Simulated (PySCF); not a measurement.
## Partial charges of (Me)2Al-NH-SiH3

Compound: (Me)2Al-NH-SiH3, C2H10AlNSi.
Geometry (PBE0-D3(BJ)/def2-SVP, Å), atoms numbered from 1 in this order:
```xyz
15
C2H10AlNSi angstrom
Al     0.645   -0.156    0.010
C      2.138   -1.127   -0.804
C      0.765    0.869    1.669
N     -0.936   -0.261   -0.848
Si    -2.494    0.395   -0.454
H      3.067   -1.046   -0.218
H      1.908   -2.201   -0.912
H      2.357   -0.752   -1.819
H      1.785    1.245    1.845
H      0.508    0.233    2.535
H      0.075    1.727    1.691
H     -0.932   -0.825   -1.697
H     -3.517   -0.663   -0.161
H     -2.344    1.246    0.765
H     -3.057    1.239   -1.557
```

Density: PBE0/pcSseg-1 (pcSseg-2 on Al) (PySCF); schemes: Mulliken, IAO, Hirshfeld and ESP-fitted. Geometry: PBE0-D3(BJ)/def2-SVP; no solvent, vibrations or thermal averaging.

**Question.** Give the atomic charges in each scheme.

**Answer.** In e:

```tsv
atom	environment	Mulliken	IAO	Hirshfeld	ESP-fitted
Al1	aluminium bonded to 2 C and N	+0.911	+1.089	+0.580	+1.167
C2	carbon bonded to Al and 3 H	-0.694	-0.810	-0.281	-0.966
C3	carbon bonded to Al and 3 H	-0.689	-0.810	-0.279	-0.778
N4	nitrogen bonded to Al, Si and H	-0.860	-0.950	-0.391	-1.058
Si5	silicon bonded to N and 3 H	+0.613	+0.731	+0.332	+0.623
H6	hydrogen on C2	+0.140	+0.151	+0.031	+0.194
H7	hydrogen on C2	+0.139	+0.151	+0.032	+0.193
H8	hydrogen on C2	+0.141	+0.152	+0.032	+0.196
H9	hydrogen on C3	+0.136	+0.151	+0.032	+0.133
H10	hydrogen on C3	+0.140	+0.154	+0.034	+0.153
H11	hydrogen on C3	+0.145	+0.154	+0.031	+0.171
H12	hydrogen on N4	+0.228	+0.260	+0.107	+0.395
H13	hydrogen on Si5	-0.116	-0.147	-0.092	-0.144
H14	hydrogen on Si5	-0.118	-0.130	-0.077	-0.136
H15	hydrogen on Si5	-0.116	-0.144	-0.091	-0.143
```

Mean size of the charges over all atoms: ESP-fitted 0.430 e, IAO 0.399 e, Mulliken 0.346 e, Hirshfeld 0.161 e. Each set sums to the total charge, 0, to within 0.001 e. The Hirshfeld scheme divides the density at each point in proportion to the densities of the neutral, spherically averaged free atoms.

Lowest charge. All schemes agree: Mulliken N4 (-0.860); IAO N4 (-0.950); Hirshfeld N4 (-0.391); ESP-fitted N4 (-1.058).

Highest charge. All schemes agree: Mulliken Al1 (+0.911); IAO Al1 (+1.089); Hirshfeld Al1 (+0.580); ESP-fitted Al1 (+1.167).

**Question.** How many electrons does the Hirshfeld scheme count on C2?

**Answer.** Z − q = 6 − (-0.281) = 6.281.

**Question.** Sum the charges by element, for elements with more than one atom.

**Answer.** 
```csv
element,atoms,Mulliken,IAO,Hirshfeld,ESP-fitted
C,2,-1.384,-1.619,-0.559,-1.745
H,10,+0.718,+0.750,+0.039,+1.013
```

Time and hardware: the PBE0/pcSseg-1 Al:pcSseg-2 NMR shielding run behind this (15 atoms in its input) needed 17 s of wall time on one thread of Intel Xeon 6975P-C, with a peak memory of 0.95 GiB. The host was shared with other jobs.
